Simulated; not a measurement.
Values are calculated unless marked as measured or tabulated.
Question: Lr, configuration [Rn] 5f14 7s2 7p1 (the NIST ground configuration). Code: a radial shooting solver on a logarithmic mesh with Libxc functionals. Model: non-relativistic Kohn-Sham, TPSS, spin-polarised, spherical densities, point nucleus; open shells are filled with parallel spins first (spin-orbit coupling, left out, can overturn this in heavy ions); meta-GGA in the generalised Kohn-Sham scheme; relativity is left out, which matters for an element this heavy. Some entries of the table are withheld. Estimate them.

orbital  occ.  eigenvalue (hartree)  <r^2> (bohr^2)
1s up       1             -4669.772       0.0002873
1s down     1             -4669.772       0.0002873
2s up       1             -828.4159        0.004374
2s down     1             -828.4159        0.004374
2p up       3             -804.3902        0.003203
2p down     3             -804.3902        0.003203
3s up       1             -216.4739         0.02590
3s down     1             -216.4739         0.02590
3p up       3             -204.4515         0.02350
3p down     3             -204.4514         0.02350
3d up       5             -182.0639         0.01759
3d down     5             -182.0639         0.01759
4s up       1             -57.79589          0.1117
4s down     1             -57.79582          0.1117
4p up       3             -52.01433          0.1109
4p down     3             -52.01424          0.1109
4d up       5             -41.20263          0.1070
4d down     5             -41.20253          0.1070
4f up       7             -26.06572         0.09434
4f down     7             -26.06562         0.09434
5s up       1             -12.79015          0.4473
5s down     1             -12.79000          0.4473
5p up       3             -10.39216          0.4788
5p down     3             -10.39200          0.4788
5d up       5              -6.11287          0.5673
5d down     5              -6.11265          0.5673
6s up       1              -1.78174           2.307
6s down     1              -1.78072           2.307
6p up       3              -1.11672           2.915
6p down     3              -1.11580           2.912
5f up       7              -0.96372           1.014
5f down     7              -0.96319           1.014
6d up       0              -0.20249           7.644
6d down     0              -0.19646           7.274
7s up       1              -0.19334             (1)
7s down     1              -0.17187             (2)
7p up       1              -0.09332             (3)
7p down     0              -0.07368             (4)

Answer: 
(1) 7s up <r^2> (bohr^2): 18.44
(2) 7s down <r^2> (bohr^2): 18.59
(3) 7p up <r^2> (bohr^2): 27.98
(4) 7p down <r^2> (bohr^2): 30.25

Time and hardware: the run behind this needed 0.32 s of wall time on one thread (processor not recorded).
